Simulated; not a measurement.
Basis-set extrapolation for C₃H₈BClFN, SMILES `CC(C)NB(F)Cl` (PBE0-D4/def2-TZVP geometry, frozen core). Multiplicity 1, RHF reference.

|  | def2-TZVPP | def2-QZVPP |
| --- | --- | --- |
| HF | -756.624605 | -756.650825 |
| MP2 correlation | -1.268394 | -1.366198 |
| CCSD(T) correlation | -1.375223 | not run |

Energies in hartree. Use E(X) = E(∞) + A·exp(−7.88·√X) for Hartree–Fock and E(X) = E(∞) + B·X^(−2.97) for correlation, with X = 3 and 4, and add CCSD(T) minus MP2 of the smaller set to the MP2 limit.

What is the CCSD(T) energy at the basis-set limit?

HF limit: -756.650825 + (-0.026220) × 0.13774 = -756.65444. MP2 limit: -1.366198 + (-0.097804) × 0.74074 = -1.43865. Higher-order term: -1.375223 − (-1.268394) = -0.10683. Total: -758.19992 hartree, 525.3 kJ/mol below CCSD(T)/def2-TZVPP.

Wall-clock times of runs on this molecule (15 atoms): PBE0-D4/def2-TZVPP single point, 4 s; PBE0-D4/def2-TZVP relaxation, 21 s. They ran on one NVIDIA H100 GPU, with 2 threads of AMD EPYC 7R13. The hosts and some GPUs were shared, and the program was a development build.
